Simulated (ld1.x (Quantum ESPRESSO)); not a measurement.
# Building the PAW potential for curium (Cm) (PBE, scalar-relativistic).

ld1.x (Quantum ESPRESSO) 7.5 input, shortened:

```
&input
   title='Cm', zed=96., rel=1, dft='PBE', iswitch=3,
   config='[Rn] 5f7 6d1 7s2 7p0'
 /
 &inputp
   pseudotype=3, lpaw=.true., tm=.true., lloc=-1, rcloc=3.55,
   nlcc=.true., new_core_ps=.true.,
   which_augfun='PSQ', rmatch_augfun_nc=.true.
 /
8
7S  1  0   2.00   0.00  2.85  3.80  0.0
7S  1  0   0.00   0.55  2.85  3.80  0.0
6P  2  1   6.00   0.00  2.85  3.35  0.0
7P  3  1   0.00   0.00  2.85  3.35  0.0
6D  3  2   1.00   0.00  2.45  3.30  0.0
6D  3  2   0.00   0.65  2.45  3.30  0.0
5F  4  3   7.00   0.00  0.90  1.10  0.0
5F  4  3   0.00   1.10  0.90  1.10  0.0
 &test
   configts(1)='5f7 6p6 6d1 7s2 7p0'
 /
```

**Question.** Does the generator finish with these settings?

**Answer.** Yes, a potential is produced and its reference levels are reproduced.

**Question.** Estimate the cutoffs (Ry, on a coarse ladder) from which the occupation-weighted sum of valence levels, in a spherical-Bessel basis at the reference potential, stays within 10 and 1 mRy of its value at 400 Ry.

**Answer.** 160 Ry and 260 Ry.

**Question.** What does a ghost test show?

**Answer.** No extra level below or beside the all-electron valence levels (s, p, d, f tested).

**Question.** Is the overlap operator S = 1 + Σ q|β⟩⟨β| positive definite (Bessel basis up to 400 Ry)?

**Answer.** Yes: its lowest eigenvalue is 0.09 (p channel).

**Question.** Which valence shell sets the plane-wave cutoff?

**Answer.** 5f: its level needs 160 Ry to come within 1 mRy, against 8 Ry for 6p.

Its largest configuration-test error is -12 meV (5f7 6p6 6d1 7s0 7p0). Test run stopped at test 4 of 7 (negative rho), 1 before it not solved. Not counted: 5f7 6p6 6d0 7s0 7p0 (solver errors, printed error -1645 eV).

Cost: the calculation behind this needed 3.1 s on one thread (processor not recorded).
